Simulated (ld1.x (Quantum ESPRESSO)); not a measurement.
**Cutoff test, Fr, TM**

```
Element                 : francium (Fr)
Generator               : ld1.x (Quantum ESPRESSO) 7.5
Type                    : norm-conserving Troullier–Martins (Kleinman–Bylander form)
Functional              : LDA (PZ)
Relativity              : scalar-relativistic
Frozen core             : [Rn]
Valence charge          : 1
Reference configuration : 6d0 7s1 7p0
Partial waves           : 7s (bound): rc 3.35 bohr; 7p (bound, empty): rc 3.55 bohr; 6d (bound, empty): rc 4.12 bohr
Local potential         : the d channel
Core correction         : none
```

The pseudo-atom Hamiltonian at the reference potential is diagonalised in spherical Bessel functions j_l(qr) that vanish at 20 bohr, with q² up to the cutoff. All-electron valence levels (Ry): 7s -0.1717, 7p -0.0478, 6d -0.0231.

Problem. How do the lowest levels (Ry) of each channel move with the cutoff, and are there ghosts?

Solution.

```json
{"cutoff (Ry)": "8", "s #1": "-0.1890", "s #2": "-0.1707", "p #1": "-0.8521", "p #2": "-0.0334", "d #1": "-0.0225", "d #2": "0.0642", "f #1": "0.0809", "f #2": "0.1909", "Σ f·Δε (mRy)": "1.0"}
{"cutoff (Ry)": "10", "s #1": "-0.1902", "s #2": "-0.1711", "p #1": "-0.9052", "p #2": "-0.0337", "d #1": "-0.0225", "d #2": "0.0642", "f #1": "0.0809", "f #2": "0.1909", "Σ f·Δε (mRy)": "0.6"}
{"cutoff (Ry)": "12", "s #1": "-0.1923", "s #2": "-0.1715", "p #1": "-0.9842", "p #2": "-0.0341", "d #1": "-0.0225", "d #2": "0.0642", "f #1": "0.0809", "f #2": "0.1909", "Σ f·Δε (mRy)": "0.3"}
{"cutoff (Ry)": "400", "s #1": "-0.1935", "s #2": "-0.1717", "p #1": "-2.4039", "p #2": "-0.0471", "d #1": "-0.0225", "d #2": "0.0642", "f #1": "0.0809", "f #2": "0.1909", "Σ f·Δε (mRy)": "0.0"}
```

Result: ghost states, extra bound levels that the all-electron valence spectrum of the same l lacks: p at -32.7 eV, s at -2.63 eV (a true bound ghost makes a file unfit for plane-wave use); 10 mRy is reached at 6 Ry and 1 mRy at 8 Ry.

The cutoffs count occupied waves only; the empty 7p level needs 21 Ry at the loose tolerance. 2 of 6 tests not solved or not reliable.

The run behind this took 2.9 s (wall time) on one thread (processor not recorded).
